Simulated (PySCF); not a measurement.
# AtO⁻ at B3LYP

Level: B3LYP. PySCF, scalar-relativistic core potentials, basis sets At def2-SVPD with ECP60, O def2-SVPD.

| Quantity | Value |
| --- | --- |
| state | ¹Σ⁺ (singlet), closed shell |
| bond length | 2.103 Å |
| harmonic wavenumber | 530 cm⁻¹ |
| force constant | 2.46 mdyn/Å |
| rotational constant Be | 0.2565 cm⁻¹ |
| anharmonicity ωexe | 3.18 cm⁻¹ |
| vibration–rotation constant αe | 0.00191 cm⁻¹ |
| HOMO–LUMO gap | 3.14 eV |
| bond order (Mayer) | 0.89 |
| dipole moment (positive dipole points towards O; it is taken about the centre of mass and depends on that origin) | -5.16 D |

These are scalar-relativistic numbers at best; spin–orbit coupling would shift them, the dissociation energy most.
